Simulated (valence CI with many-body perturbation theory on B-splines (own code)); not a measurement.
Forbidden lines of Rn81+

Calculated by configuration interaction combined with many-body perturbation theory (CI+MBPT): three valence electrons over a frozen Dirac-Fock core [He], radial functions for each j: 11 s, 11 p, 10 d, 8 f, 5 g, 2 h, with the one-electron correlation potential Σ1 (screened to all orders), the two-electron term Σ2, the three-electron term Σ3, Breit, model QED; selected single and double excitations, second order for the rest, scaled by the run's own slope (own B-spline code, finite nucleus).

No measured spectrum was set against this ion. As an estimate, large intervals hold to a few tenths of a per cent, small ones and those within an open d or f shell to about a per cent.

Lines 1 to 50 of 79 in falling wavelength, among levels below 23665 eV, chosen from the decays that carry over 1 % of a level's rate. Wavelengths and rates use the calculated energies. Electric multipoles are in the length gauge, E1 and E2 with the static RPA response of the core. Weak lines are less certain than strong ones. Lines between different terms over intervals too small for the method are left out, as are lines whose strength nearly cancels. The highest levels of a list are the least certain.

Levels are named by their leading jj configuration (3d3/2^4 stands for four electrons in 3d with j = 3/2), which in mixed levels can hold well under half, so a name can repeat and another be missing. Letters in brackets count levels of one name in rising energy.

```
λ vac (Å)                          Upper                       Lower  Type   A (s⁻¹)  Branch %
    4.357     (2s 2p1/2 2p3/2) J=3/2 [a]          (2s 2p1/2^2) J=1/2    M1  1.24e+11      18.5
    4.292         (2s 2p1/2 2p3/2) J=5/2          (2s 2p1/2^2) J=1/2    E2  1.45e+09      10.3
    4.263         (2s 2p3/2 3d5/2) J=9/2      (2s 2p1/2 3d5/2) J=7/2    M1  1.12e+11      14.5
    4.205             (2s^2 2p3/2) J=3/2          (2s^2 2p1/2) J=1/2    M1  1.11e+11      32.6
    3.821         (2s 2p1/2 2p3/2) J=5/2          (2s^2 2p1/2) J=1/2    M2  2.42e+08       1.7
    1.874     (2s 2p1/2 5g9/2) J=9/2 [b]  (2s 2p1/2 3d5/2) J=5/2 [b]    E2  2.80e+12       1.4
    1.874         (2s 2p1/2 5g9/2) J=7/2      (2s 2p1/2 3d5/2) J=3/2    E2  2.68e+12       1.4
    1.871     (2s 2p1/2 5g9/2) J=9/2 [a]  (2s 2p1/2 3d5/2) J=5/2 [a]    E2  3.21e+12       1.6
    1.871             (2s^2 5g9/2) J=9/2          (2s^2 3d5/2) J=5/2    E2  2.76e+12       1.4
    1.870        (2s 2p1/2 5g9/2) J=11/2      (2s 2p1/2 3d5/2) J=7/2    E2  3.40e+12       1.7
    1.817         (2s 2p1/2 5g7/2) J=5/2      (2s 2p1/2 3d3/2) J=1/2    E2  2.10e+12       1.1
    1.816     (2s 2p1/2 5g7/2) J=7/2 [b]  (2s 2p1/2 3d3/2) J=3/2 [b]    E2  2.14e+12       1.1
    1.813             (2s^2 5g7/2) J=7/2          (2s^2 3d3/2) J=3/2    E2  3.15e+12       1.6
    1.812     (2s 2p1/2 5g7/2) J=7/2 [a]  (2s 2p1/2 3d3/2) J=3/2 [a]    E2  2.84e+12       1.4
    1.811         (2s 2p1/2 5g7/2) J=9/2      (2s 2p1/2 3d3/2) J=5/2    E2  3.12e+12       1.6
    1.002     (2s 2p1/2 3p1/2) J=1/2 [a]  (2s 2p1/2 2p3/2) J=3/2 [a]    E2  5.91e+12       1.4
   0.9992             (2s^2 3p1/2) J=1/2          (2s^2 2p3/2) J=3/2    E2  7.52e+12      31.1
   0.9992             (2s^2 3p1/2) J=1/2          (2s^2 2p3/2) J=3/2    M1  2.99e+11       1.2
   0.9461         (2s 2p3/2 3p3/2) J=7/2          (2s 2p3/2^2) J=3/2    E2  2.73e+11       1.8
   0.9364         (2s 2p3/2 3p3/2) J=7/2          (2s 2p3/2^2) J=5/2    E2  2.72e+12      18.1
   0.9354     (2s 2p3/2 3p3/2) J=1/2 [b]          (2s 2p3/2^2) J=3/2    E2  4.76e+12       6.0
   0.9337             (2s^2 3p3/2) J=3/2          (2s^2 2p3/2) J=3/2    E2  3.88e+12      12.9
   0.9259     (2s 2p3/2 3p3/2) J=1/2 [b]          (2s 2p3/2^2) J=5/2    E2  1.47e+12       1.8
   0.9167         (2s 2p3/2 3d5/2) J=9/2          (2s 2p3/2^2) J=5/2    M2  2.92e+11      37.8
   0.9167         (2s 2p3/2 3d5/2) J=9/2          (2s 2p3/2^2) J=5/2    E3  1.86e+10       2.4
   0.7670         (2s 2p3/2 3p3/2) J=7/2      (2s 2p1/2 2p3/2) J=5/2    E2  1.92e+12      12.7
   0.7650         (2s 2p3/2 3p3/2) J=7/2  (2s 2p1/2 2p3/2) J=3/2 [a]    E2  3.19e+12      21.1
   0.7644     (2s 2p3/2 3p3/2) J=1/2 [b]  (2s 2p1/2 2p3/2) J=3/2 [b]    E2  4.44e+12       5.6
   0.7641             (2s^2 3p3/2) J=3/2          (2s^2 2p1/2) J=1/2    E2  4.94e+12      16.4
   0.7538         (2s 2p3/2 3d5/2) J=9/2      (2s 2p1/2 2p3/2) J=5/2    M2  1.45e+11      18.7
   0.7538         (2s 2p3/2 3d5/2) J=9/2      (2s 2p1/2 2p3/2) J=5/2    E3  2.00e+10       2.6
   0.7518         (2s 2p3/2 3d5/2) J=9/2  (2s 2p1/2 2p3/2) J=3/2 [a]    E3  4.17e+10       5.4
   0.7512  (2p1/2 2p3/2 3d3/2) J=5/2 [a]      (2s 2p1/2 2p3/2) J=1/2    E2  8.78e+12       2.0
   0.7505      (2p1/2 2p3/2 3d3/2) J=7/2  (2s 2p1/2 2p3/2) J=3/2 [b]    E2  1.40e+13       8.1
   0.7489         (2s 2p1/2 3d3/2) J=5/2          (2s^2 2p1/2) J=1/2    E2  1.97e+13       3.6
   0.7481          (2p1/2^2 3d3/2) J=3/2          (2s 2p1/2^2) J=1/2    E2  2.85e+13       5.1
   0.7469  (2p1/2 2p3/2 3d3/2) J=5/2 [a]      (2s 2p1/2 2p3/2) J=5/2    E2  6.63e+12       1.5
   0.7462      (2p1/2 2p3/2 3d3/2) J=7/2      (2s 2p1/2 2p3/2) J=5/2    E2  1.21e+13       7.0
   0.7450  (2p1/2 2p3/2 3d3/2) J=5/2 [a]  (2s 2p1/2 2p3/2) J=3/2 [a]    E2  1.22e+13       2.8
   0.7450  (2p1/2 2p3/2 3d3/2) J=3/2 [a]  (2s 2p1/2 2p3/2) J=3/2 [a]    E2  2.03e+13       1.8
   0.7446  (2p1/2 2p3/2 3d3/2) J=1/2 [a]  (2s 2p1/2 2p3/2) J=3/2 [a]    E2  2.59e+13       4.0
   0.7443      (2p1/2 2p3/2 3d3/2) J=7/2  (2s 2p1/2 2p3/2) J=3/2 [a]    E2  2.59e+12       1.5
   0.7407          (2p3/2^2 3d5/2) J=7/2          (2s 2p3/2^2) J=3/2    E2  1.10e+13      10.2
   0.7399          (2p3/2^2 3d5/2) J=1/2          (2s 2p3/2^2) J=3/2    E2  2.75e+13       1.6
   0.7384     (2s 2p3/2 3d5/2) J=3/2 [a]          (2s^2 2p3/2) J=3/2    E2  3.83e+13       1.5
   0.7381         (2s 2p1/2 3d5/2) J=3/2          (2s^2 2p1/2) J=1/2    E2  3.70e+13       1.3
   0.7381     (2s 2p1/2 3d5/2) J=5/2 [b]          (2s^2 2p1/2) J=1/2    E2  3.08e+13       1.0
   0.7376         (2s 2p3/2 3d5/2) J=1/2          (2s^2 2p3/2) J=3/2    E2  3.11e+13       1.2
   0.7374  (2p1/2 2p3/2 3d5/2) J=7/2 [a]      (2s 2p1/2 2p3/2) J=5/2    E2  1.63e+12       1.2
   0.7367      (2p1/2 2p3/2 3d5/2) J=9/2      (2s 2p1/2 2p3/2) J=5/2    E2  3.04e+13      45.8
```

Cost: the run behind this took 95 s of wall time on one thread of Arm Neoverse V1. The host was shared with other jobs.
